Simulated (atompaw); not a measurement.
## Building the PAW (atompaw) potential for Sr (PBE, scalar-relativistic).

Input for atompaw 4.2.0.5:

```
Sr 38
GGA-PBE scalarrelativistic loggrid 1500 logderivrange -4 5 226
5 5 4 0 0 0
5 1 0
4 2 0
0 0 0
c
c
c
c
v
c
c
v
v
c
v
2
3.00 2.40 2.70 1.70
y
0.1
n
n
y
5.15
n
modrrkj vanderbiltortho sinc
3 0 troulliermartins
3.00
3.00
2.10
3.00
3.00
3.00
PWSCFOUT
UPFDX 0.0125d0 UPFXMIN -7.d0 UPFZMESH 38.d0
END
```

Command:

```bash
atompaw < Sr.input > Sr.log
```

Resulting log (summary file):

```
[... start of the log left out ...]
   Valence                  :     -238.16757719184304

 PAW parameters:
       lmax =            2
         rc =    2.9997982665051386
        irc =         1115
   rc_shape =    2.4031724489366715
    rc_vloc =    2.7079636743545499
    rc_core =    1.7085042626637119
   Vloc: Norm-conserving Troullier-Martins with l= 3;e=   0.0000E+00
   Projector type: modified RKKJ projectors + Vanderbilt ortho.
   Sinc^2 compensation charge shape zeroed at   2.4032E+00

 Number of basis functions     6
 No.   n  nodes  l      Energy         Cp coeff         Occ
  1    5    4    0   -0.2591732E+00 -0.9104829E+01  0.2000000E+01
  2  999    5    0    0.1000000E+00 -0.1403788E+01  0.0000000E+00
  3    4    2    1   -0.1677396E+01 -0.1759686E+01  0.6000000E+01
  4    5    3    1   -0.9439565E-01 -0.8593880E+02  0.0000000E+00
  5    4    1    2   -0.9418306E-01  0.2351368E+00  0.0000000E+00
  6  999    2    2    0.5150000E+01 -0.1499229E-03  0.0000000E+00

 Eigenvalues of overlap operator (in the basis of projectors):
    1       -7.19277451E-01
    2        2.27042074E-03
    3        9.39495200E-01
    4        1.47090082E+01
    5        2.27180585E+01
    6        1.62459640E+03

The overlap operator has at least one negative eigenvalue!
It might be not positive definite...
Program is stopping.
This probably means that your projectors are too similar
or that your PAW basis is incomplete.
Advice: try to change your input parameters (f.i. : reference energies).
```

The run stopped because the overlap operator built from these waves and projectors is not positive definite.

The run took about 6.6 s on one core of a shared server CPU.
